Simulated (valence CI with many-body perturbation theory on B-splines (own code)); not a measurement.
# Rf XLII: electric-dipole lines

Computed by valence CI with perturbative core correlation (CI+MBPT): three valence electrons over a frozen Dirac-Fock core [Kr] 4d10 4f14, a basis of 11 s, 11 p, 10 d, 8 f, 5 g, 2 h functions for each j, with the one-electron correlation potential Σ1, the two-electron term Σ2, the three-electron term Σ3, Breit, model QED; selected CI, second order for the rest, scaled by the run's own slope (own B-spline code, finite nucleus).

No measured spectrum was set against this ion. As an estimate, large intervals hold to a few tenths of a per cent, small ones and those within an open d or f shell to about a per cent. The list stops below the first excitations out of the core. The start configuration was taken from a lighter ion of the sequence.

Lines 1 to 9 of 9 in falling wavelength, among levels below 2442500 cm⁻¹, chosen from the strongest by gf and those to the six lowest levels. Wavelengths and rates use the calculated energies. Electric multipoles are in the length gauge, E1 and E2 with the static RPA response of the core. Weak lines are less certain than strong ones. Lines between different terms over intervals too small for the method are left out, as are lines whose strength nearly cancels. The highest levels of a list are the least certain.

Levels are named by their leading jj configuration (3d3/2^4 stands for four electrons in 3d with j = 3/2), which in mixed levels can hold well under half, so a name can repeat and another be missing. Letters in brackets count levels of one name in rising energy.

```json
{"λ vac (Å)": "174.5", "Upper": "(5s^2 5p3/2) J=3/2", "Lower": "(5s 5p1/2^2) J=1/2", "A (s⁻¹)": "4.14e+07", "log gf": "-3.12", "Branch %": "60.9"}
{"λ vac (Å)": "148.8", "Upper": "(5s 5p1/2 5p3/2) J=3/2 [a]", "Lower": "(5s^2 5p3/2) J=3/2", "A (s⁻¹)": "3.87e+09", "log gf": "-1.29", "Branch %": "17.2"}
{"λ vac (Å)": "137.5", "Upper": "(5s 5p1/2 5p3/2) J=5/2", "Lower": "(5s^2 5p3/2) J=3/2", "A (s⁻¹)": "2.17e+10", "log gf": "-0.43", "Branch %": "100.0"}
{"λ vac (Å)": "131.7", "Upper": "(5s 5p1/2^2) J=1/2", "Lower": "(5s^2 5p1/2) J=1/2", "A (s⁻¹)": "4.93e+10", "log gf": "-0.59", "Branch %": "100.0"}
{"λ vac (Å)": "125.8", "Upper": "(5s 5p1/2 5p3/2) J=3/2 [b]", "Lower": "(5s^2 5p3/2) J=3/2", "A (s⁻¹)": "3.07e+10", "log gf": "-0.54", "Branch %": "2.3"}
{"λ vac (Å)": "124.9", "Upper": "(5s 5p1/2 5p3/2) J=1/2", "Lower": "(5s^2 5p3/2) J=3/2", "A (s⁻¹)": "3.61e+10", "log gf": "-0.77", "Branch %": "1.8"}
{"λ vac (Å)": "49.89", "Upper": "(5s 5p1/2 5p3/2) J=3/2 [a]", "Lower": "(5s^2 5p1/2) J=1/2", "A (s⁻¹)": "1.86e+10", "log gf": "-1.56", "Branch %": "82.7"}
{"λ vac (Å)": "47.01", "Upper": "(5s 5p1/2 5p3/2) J=3/2 [b]", "Lower": "(5s^2 5p1/2) J=1/2", "A (s⁻¹)": "1.28e+12", "log gf": "0.23", "Branch %": "97.7"}
{"λ vac (Å)": "46.89", "Upper": "(5s 5p1/2 5p3/2) J=1/2", "Lower": "(5s^2 5p1/2) J=1/2", "A (s⁻¹)": "1.97e+12", "log gf": "0.11", "Branch %": "98.2"}
```

(1) How does gf follow from A for the line at 125.8 Å?

Answers

(1) gf = 1.4992 × (2J+1)_upper × A / σ², with σ = 794891 cm⁻¹ and 2J+1 = 4: gf = 0.292.

The run behind this took 78 s (wall time) on one thread of Arm Neoverse V2. The host was shared with other jobs.
